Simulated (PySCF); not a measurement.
## Ions at one geometry of [Lu(CN)2]+

PySCF 2.14.0, RKS PBE0, Lu def2-SVP with ECP28, C def2-SVP, N def2-SVP; non-relativistic Hamiltonian with scalar-relativistic core potentials where named; density fitting; no spin-orbit coupling; singlets restricted, open shells unrestricted. The geometry is relaxed for charge +1, singlet, vacuum:

```xyz
5

Lu    0.0000    0.0000   -0.5549
C     1.7808    0.0000    0.6869
N     2.7690    0.0000    1.3083
C    -1.7808    0.0000    0.6869
N    -2.7690    0.0000    1.3083
```

Energies count from the relaxed state; an electron taken off or put on is at rest in vacuum. Charges and spins are Mulliken's.

```
                     state  energy (eV)  spin squared  charge on Lu1 (e)  spin on Lu1 (e)  dipole about the centre of mass (D)
charge +1, singlet, vacuum         0.00          0.00               1.85             0.00                                 7.74
 charge 0, doublet, vacuum        -7.40          0.75               1.12             0.99                                 5.45
```

Q: What does the state charge +2, doublet, vacuum give?

A: energy (eV) 16.51, spin squared 0.77, charge on Lu1 (e) 2.16, spin on Lu1 (e) -0.07, dipole about the centre of mass (D) 3.31.

With an electron taken off (doublet) the charges change, summed by element, by Lu +0.31 e, C +0.31 e, N +0.38 e. The vertical ionisation energy is 16.51 eV, against −ε(HOMO) = 14.40 eV of the relaxed state. The level lies 2.1 eV too high, as is usual for semilocal functionals and global hybrids, which keep a self-interaction error.

With an electron put on (doublet) the charges change, summed by element, by Lu -0.73 e, C -0.04 e, N -0.24 e. The vertical electron affinity is 7.40 eV, against −ε(LUMO) = 9.04 eV of the relaxed state.

Open shells may have lower solutions than those found.

Time and hardware: 4 timed runs behind this (inputs of 5 atoms) took 9.4 s to 2.5 min of wall time each, on 4 threads of Intel Xeon at 2.5 GHz (Skylake/Cascade Lake). The hosts were shared with other jobs.
